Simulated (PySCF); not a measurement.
**Ra(II) with more and more NH3**

Computed with PySCF 2.14.0, PBE0, def2-SVP on the ligands, density fitting, scalar-relativistic core potentials, no spin-orbit coupling, vacuum. The metal has CRENBL with ECP78. Each complex is relaxed within the symmetry of its template. Distances are means of the shortest metal–ligand contacts, charges and spins Mulliken's; removal energies are rigid, with the ligand's formal charge and no counterpoise, so too large; for an anion taken off a cation in vacuum most of it is the attraction of opposite charges, and multiply charged cations can part far more cheaply with an electron moved from ligand to metal.

**Question.** Order these by the metal–ligand distance, lowest first.
A. [Ra(NH3)2]2+
B. [Ra(NH3)3]2+
C. [Ra(NH3)]2+

**Answer.** C (2.834), A (2.868), B (2.912).

**Question.** What else do they give?

**Answer.** 
```csv
complex,point group,M–NH3 (Å),charge on M (e),HOMO–LUMO gap (eV),removal of one NH3 (eV),unstable modes (below −25 cm⁻¹)
[Ra(NH3)]2+,C3v,2.834,1.81,8.08,2.15,0
[Ra(NH3)2]2+,Cs,2.868,1.65,8.20,1.91,not given
[Ra(NH3)3]2+,C3h,2.912,1.52,8.10,1.69,3 (soft)
```

The more ligands, the longer each bond and the weaker the last ligand is held.

Members with unstable modes aren't minima as they stand: saddle points kept by symmetry or, where the modes are soft, flat surfaces and noise. Moved off a saddle point of the template and relaxed again: [Ra(NH3)2]2+. One start shape was tried for each, so a minimum needn't be the lowest isomer.

Cost: 12 timed runs behind this (inputs of 5 to 13 atoms) took 0.1 s to 2.2 min of wall time each (median 12 s), on 2 threads of Arm Neoverse N1 or Arm Neoverse V1. The hosts were shared with other jobs.
